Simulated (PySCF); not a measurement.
**Telling isomers of C$_{6}$H$_{7}$NO$_{2}$S apart by NMR**

- NMR shieldings at PBE0/pcSseg-1/GIAO
- geometry: PBE0-D3(BJ)/def2-SVP
- code: PySCF
- relativity neglected, averaged over atoms made equivalent by symmetry, fast rotation or ring inversion, no solvent model, single conformer

δ = σ(ref) − σ, references computed at the same level: ¹H (σref 31.27) and ¹³C (σref 184.41) vs TMS. Where no couplings were computed, multiplicities follow the n + 1 count of equivalent neighbours, and m marks all less simple cases (inequivalent or close neighbours, rings, F or P nearby). Shifts are as computed. Against solution values, carbons near 30 ppm lie about +2 ppm off and those near 130 ppm about +5 ppm. Of 1309 compounds with measured shifts, 239 miss one by over three times the rms of a fit or turn the order of signals round; such compounds aren't used in these exercises.

(1) Tabulate the signals of `CS(=O)(=O)c1cccnc1`, `CS(=O)(=O)c1ccccn1` and their relative energies.

(2) What is the quickest way to tell CS(=O)(=O)c1cccnc1 from CS(=O)(=O)c1ccccn1?

Results:

(1) 
```json
{"SMILES": "CS(=O)(=O)c1cccnc1", "carbon types": "1×C 4×CH 1×CH3", "δC": "159.8, 155.5, 143.3, 141.1, 128.1, 49.7", "δH": "9.23 (s, 1H), 8.99 (d, 1H), 8.26 (d, 1H), 7.41 (m, 1H), 2.65 (s, 3H)", "E rel. (kcal/mol)": "1.0"}
{"SMILES": "CS(=O)(=O)c1ccccn1", "carbon types": "1×C 4×CH 1×CH3", "δC": "167.1, 154.4, 143.8, 131.5, 126.2, 41.8", "δH": "8.72 (d, 1H), 8.32 (d, 1H), 8.02 (m, 1H), 7.41 (m, 1H), 3.09 (s, 3H)", "E rel. (kcal/mol)": "0.0"}
```

Energies are electronic energies at PBE0/pcSseg-1 on these geometries, without zero-point or thermal terms, each for the one conformer computed, which needn't be the lowest.

(2) Both give the same number of carbon signals, with the same numbers of each carbon type, so the positions decide. The first has an aromatic carbon bearing sulfur (C) at 143.3 ppm, the second an aromatic carbon bearing sulfur (C) at 167.1 ppm. Their most deshielded carbons lie at 159.8 and 167.1 ppm. In the proton spectra the most deshielded non-exchanging signals are 9.23 (s, 1H) and 8.72 (d, 1H).

Of two timed runs behind this (PBE0/pcSseg-1 NMR shielding; inputs of 17 atoms), the shorter took 38 s of wall time and the longer 66 s, on one thread (processor not recorded).
